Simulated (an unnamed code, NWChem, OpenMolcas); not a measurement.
## Worked example: C3H7Br + CBrClF2 → C3H7F + CBr2ClF

Species: C3H7Br (1-bromopropane) `CCCBr`, singlet; CBrClF2 `FC(F)(Cl)Br`, singlet; C3H7F (1-fluoropropane) `CCCF`, singlet; CBr2ClF (dibromochlorofluoromethane) `FC(Cl)(Br)Br`, singlet. The partners trade Br for F; both sit on C, so the bond types are kept.

Shapes, held fixed at every level: PBE0-D4/def2-TZVP. Flexible molecules stand in one conformer, not always the lowest. Programs: unnamed code, NWChem 7.3.0, OpenMolcas 26.06. A level may come from different programs for different species; with the same settings they agree closely. Electronic energies: no zero-point or thermal term.

At PBE0/def2-SVP; 1 Eh = 2625.50 kJ/mol:

```
species   energy (Eh)
 C3H7Br  -2691.851708
CBrClF2  -3270.814325
  C3H7F   -217.966510
CBr2ClF  -5744.674958
```

Q: Work out ΔE of the reaction at this level.

A: 
1. Products less reactants: (-217.966510) + (-5744.674958) − [(-2691.851708) + (-3270.814325)] = 0.024565 Eh = +64.5 kJ/mol.

Other levels give +53.6 (HF/STO-3G) to +69.1 kJ/mol (HF/def2-SVP). No measured value is set beside it here. Relativity is left out for Br.
